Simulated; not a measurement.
Relaxation path of C4H12Si (intended: SMILES CCC[SiH2]C) (positions of C3 and Si4 exchanged). Method: PBE0/def2-TZVP, restricted.

```xyz
17

C     -2.3037     1.0614    -0.2430
C     -1.1141     0.2633     0.2817
C      1.2461    -1.1858    -0.2244
Si    -0.1964    -0.1721    -0.8626
C      2.3364    -0.1390     0.8725
H     -2.9048     0.4430    -0.9433
H     -2.9507     1.3661     0.6064
H     -1.9534     1.9754    -0.7685
H     -1.4927    -0.6319     0.8218
H     -0.5483     0.8967     0.9987
H      0.2053     0.7190    -1.3905
H     -0.7633    -0.7947    -1.5871
H      2.0367    -1.6656    -1.3672
H      0.7424    -2.3386     0.5365
H      2.6756     0.7554     0.3106
H      3.2180    -0.7330     1.1894
H      1.7669     0.1803     1.7690
```
Charge 0, spin multiplicity 1.

Energy above the end point at the optimiser's evaluations (trial steps that it rejected included):

```tsv
evaluation	kcal/mol
1	236.20
2	76.79
3	15.31
4	1.35
5	0.08
6	0.02
7	0.01
8	0.00
9	0.00
10	0.00
11	0.00
```

Distances along the way (Å):

| evaluation | C2–C3 | C3–H11 | C3–H12 | Si4–C5 |
|---|---|---|---|---|
| 1 | 2.82 | 2.46 | 2.46 | 3.07 |
| 3 | 3.02 | 2.71 | 2.73 | 2.85 |
| 5 | 3.14 | 2.77 | 2.79 | 2.87 |
| 7 | 3.13 | 2.76 | 2.76 | 2.87 |
| 9 | 3.13 | 2.76 | 2.76 | 2.87 |
| 11 | 3.13 | 2.76 | 2.76 | 2.87 |

Outcome: the exchange itself puts the atoms in the order of the isomer diethylsilane, with wrong bond lengths (the pairs above, bonded in the intended structure, are apart from the start); it relaxes to that isomer, SMILES CC[SiH2]CC; minimum (C1). Another start of this set ends 2.93 kcal/mol lower at this level (the intended structure, SMILES CCC[SiH2]C; C1).
